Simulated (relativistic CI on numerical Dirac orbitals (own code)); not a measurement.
**Calculated levels, Cf59+**

Method of calculation: Dirac-Coulomb-Breit CI, orbitals from a KLI potential per configuration, a model potential for QED, unscaled Slater integrals (own radial code, finite nucleus).

Configurations in the expansion (outside the closed core [Ar] 3d10): 4s²4p⁶4d³, 4s²4p⁶4d²4f, 4s²4p⁵4d⁴, 4s²4p⁵4d³4f, 4s4p⁶4d⁴, 4s4p⁶4d³4f, 4s²4p⁶4d4f5s, 4s²4p⁶4d²5s, 4s²4p⁶4d²5p, 4s²4p⁵4d³5s, 4p⁶4d⁴4f, 4s²4p⁶4d²5f, 4s4p⁶4d²4f5s, 4s²4p⁶4d5s5p, 4s²4p⁶4d²6s, 4s²4p⁶4d²6p, 4s²4p⁶4d²6f, 4s²4p⁶4d²7p, 4s²4p⁶4d4f², 4s²4p⁶4f³, 4s²4p⁵4d4f³, 4s4p⁶4d4f³, 4s²4p⁶4f²5s, 4p⁶4d⁵, 4p⁵4d⁶, 4p⁵4d⁵4f, 4s²4p⁶4d5s², 4s²4p⁶4f5s², 4s²4p⁵4d4f5s², 4s4p⁶4d4f5s². Double excitations out of closed p, d and f shells are left out; levels of such configurations are missing from the list, as are those of other unlisted configurations, and high levels can miss mixing partners. These lack a partner that the ground configuration has and come out too high: 4s²4p⁶4d²5p, 4s²4p⁵4d³5s, 4s²4p⁶4d²5f, 4s²4p⁶4d²6s, 4s²4p⁶4d²6p.

The lowest level is 4s²4p⁶4d³ ²D3/2, with 42 % of that term; Hund's rules for 4s²4p⁶4d³ give ⁴F with J = 3/2, of which the calculation keeps J, while another term leads.

```csv
No.,Configuration,Term,J,E (eV),%,jj configuration (%)
1,4s²4p⁶4d³,²D,3/2,0.000,42,4d3/2^3 (99)
2,4s²4p⁶4d³,⁴F,5/2,75.894,78,4d3/2^2 4d5/2 (99)
3,4s²4p⁶4d³,⁴P,3/2,79.188,38,4d3/2^2 4d5/2 (99)
4,4s²4p⁶4d³,²H,9/2,82.133,49,4d3/2^2 4d5/2 (99)
5,4s²4p⁶4d³,²G,7/2,82.479,50,4d3/2^2 4d5/2 (99)
6,4s²4p⁶4d³,⁴P,1/2,82.663,55,4d3/2^2 4d5/2 (99)
7,4s²4p⁶4d³,²D,5/2,97.283,51,4d3/2^2 4d5/2 (98)
8,4s²4p⁶4d³,⁴F,7/2,157.150,72,4d3/2 4d5/2^2 (99)
9,4s²4p⁶4d³,⁴F,9/2,160.417,47,4d3/2 4d5/2^2 (99)
10,4s²4p⁶4d³,⁴P,3/2,163.093,40,4d3/2 4d5/2^2 (99)
11,4s²4p⁶4d³,⁴P,5/2,164.983,48,4d3/2 4d5/2^2 (98)
12,4s²4p⁶4d³,²P,1/2,165.047,55,4d3/2 4d5/2^2 (99)
13,4s²4p⁶4d³,²H,11/2,166.087,99,4d3/2 4d5/2^2 (99)
14,4s²4p⁶4d³,²F,7/2,171.211,74,4d3/2 4d5/2^2 (99)
15,4s²4p⁶4d³,²F,5/2,171.422,45,4d3/2 4d5/2^2 (99)
16,4s²4p⁶4d³,²D,3/2,184.199,84,4d3/2 4d5/2^2 (99)
17,4s²4p⁶4d³,²G,9/2,241.782,47,4d5/2^3 (99)
18,4s²4p⁶4d³,²P,3/2,249.772,45,4d5/2^3 (99)
19,4s²4p⁶4d³,²D,5/2,256.046,57,4d5/2^3 (99)
20,4p⁵4d⁴(3P),⁴P°,3/2,257.446,20,4p3/2^3 4d3/2^4 (98)
21,4p⁵4d⁴(3P),⁴D°,5/2,328.340,28,4p3/2^3 4d3/2^3 4d5/2 (98)
22,4p⁵4d⁴(5D),⁴P°,1/2,333.964,27,4p3/2^3 4d3/2^3 4d5/2 (99)
23,4p⁵4d⁴(1D),²F°,7/2,334.856,24,4p3/2^3 4d3/2^3 4d5/2 (97)
24,4p⁵4d⁴(3P),²D°,3/2,334.930,26,4p3/2^3 4d3/2^3 4d5/2 (98)
25,4p⁵4d⁴(3F),⁴F°,9/2,335.191,27,4p3/2^3 4d3/2^3 4d5/2 (98)
26,4p⁵4d⁴(3F),⁴G°,11/2,338.564,30,4p3/2^3 4d3/2^3 4d5/2 (99)
27,4p⁵4d⁴(1G),²G°,7/2,339.982,21,4p3/2^3 4d3/2^3 4d5/2 (97)
28,4p⁵4d⁴(1G),²F°,5/2,343.097,23,4p3/2^3 4d3/2^3 4d5/2 (96)
29,4p⁵4d⁴(3F),⁴D°,3/2,346.187,21,4p3/2^3 4d3/2^3 4d5/2 (95)
30,4p⁵4d⁴(3F),⁴D°,5/2,347.959,23,4p3/2^3 4d3/2^3 4d5/2 (95)
```

Energies count from the lowest computed level; ° marks odd parity. Percentages are summed over parent terms; the parents shown are those of the largest component, closed shells are left out there. Filled j subshells are mostly left out of the jj labels.

The mean weight of the leading LS term, summed over parents, in these 30 levels is 45 %, and that of the leading jj configuration (from the same eigenvectors) 98 %, so jj coupling describes them better and the LS labels are nominal.

At this charge energies of transitions that change n are usually good to better than 1 %, and those within a shell (Δn = 0) to a few per cent.

LS names give the leading component of a level, which can be under half, so a name can repeat, a term be missing and a line seem to break the LS rules.

The calculation behind this needed 18 s of wall time on one thread of Intel Xeon Platinum 8259CL (Skylake/Cascade Lake). The host was shared with other jobs.
